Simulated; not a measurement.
Values are calculated unless marked as measured or tabulated.
Species: Fr40+. Configuration: [Kr] 4d10 4f1.

Code: a radial shooting solver on a logarithmic mesh with Libxc functionals. Model: Dirac Kohn-Sham, LDA (Slater exchange, Perdew-Wang correlation), spin-unpolarised, spherical densities, finite nucleus; open shells fill j = l - 1/2 first; Fermi nuclear charge, rms radius 5.6951 fm.

Energy parts (eV):
| part | energy |
|---|---|
| total | -635491.82 |
| kinetic | 761075.14 |
| electron-nucleus | -1541241.61 |
| Hartree | 154209.13 |
| exchange-correlation | -9534.48 |

Orbitals (lengths in bohr, moments of r in powers of bohr; r(max) is where P^2 peaks; r(90%) holds 90 % of the orbital's charge):
[
 {"orbital": "1s1/2", "occ.": "2", "eigenvalue (eV)": "-102709.0", "r(max)": "0.008962", "r(90%)": "0.0273"},
 {"orbital": "2s1/2", "occ.": "2", "eigenvalue (eV)": "-20153.54", "r(max)": "0.05281", "r(90%)": "0.0969"},
 {"orbital": "2p1/2", "occ.": "2", "eigenvalue (eV)": "-19477.03", "r(max)": "0.03816", "r(90%)": "0.0843"},
 {"orbital": "2p3/2", "occ.": "4", "eigenvalue (eV)": "-16572.17", "r(max)": "0.04648", "r(90%)": "0.0970"},
 {"orbital": "3s1/2", "occ.": "2", "eigenvalue (eV)": "-6227.235", "r(max)": "0.1485", "r(90%)": "0.234"},
 {"orbital": "3p1/2", "occ.": "2", "eigenvalue (eV)": "-5920.308", "r(max)": "0.1378", "r(90%)": "0.226"},
 {"orbital": "3p3/2", "occ.": "4", "eigenvalue (eV)": "-5252.914", "r(max)": "0.1542", "r(90%)": "0.249"},
 {"orbital": "3d3/2", "occ.": "4", "eigenvalue (eV)": "-4754.650", "r(max)": "0.1191", "r(90%)": "0.224"},
 {"orbital": "3d5/2", "occ.": "6", "eigenvalue (eV)": "-4615.404", "r(max)": "0.1236", "r(90%)": "0.230"},
 {"orbital": "4s1/2", "occ.": "2", "eigenvalue (eV)": "-2615.605", "r(max)": "0.3218", "r(90%)": "0.470"},
 {"orbital": "4p1/2", "occ.": "2", "eigenvalue (eV)": "-2479.498", "r(max)": "0.3169", "r(90%)": "0.470"},
 {"orbital": "4p3/2", "occ.": "4", "eigenvalue (eV)": "-2279.303", "r(max)": "0.3452", "r(90%)": "0.508"},
 {"orbital": "4d3/2", "occ.": "4", "eigenvalue (eV)": "-2061.490", "r(max)": "0.3294", "r(90%)": "0.504"},
 {"orbital": "4d5/2", "occ.": "6", "eigenvalue (eV)": "-2020.904", "r(max)": "0.3372", "r(90%)": "0.514"},
 {"orbital": "4f5/2", "occ.": "1", "eigenvalue (eV)": "-1755.664", "r(max)": "0.2769", "r(90%)": "0.484"},
 {"orbital": "4f7/2", "occ.": "0", "eigenvalue (eV)": "-1743.865", "r(max)": "0.2799", "r(90%)": "0.489"},
 {"orbital": "5s1/2", "occ.": "0", "eigenvalue (eV)": "-1416.268", "r(max)": "0.5979", "r(90%)": "0.817"},
 {"orbital": "5p1/2", "occ.": "0", "eigenvalue (eV)": "-1352.931", "r(max)": "0.6026", "r(90%)": "0.828"},
 {"orbital": "5p3/2", "occ.": "0", "eigenvalue (eV)": "-1273.798", "r(max)": "0.6434", "r(90%)": "0.878"}
]

The highest occupied level is 4f5/2 at -1755.7 eV. The electron density at the nucleus is 4.066e+06 e/bohr^3. Summed over all electrons, <r^2> = 3.098 bohr^2, which gives a Langevin (diamagnetic) susceptibility term of -2.45 x 10^-6 cm^3/mol. For comparison, the ionisation energy in NIST's Atomic Spectra Database is 1810 eV (theoretical). In exact Kohn-Sham theory the highest level is minus the ionisation energy, but local and semilocal functionals leave it too shallow, through self-interaction and a potential that decays too fast; potentials with the right tail come closer.

Beside tabulated values, note that spin-unpolarised runs miss the spin-polarisation part of the exchange energy of open shells.

Run time: the run behind this took 0.11 s on one thread (processor not recorded).
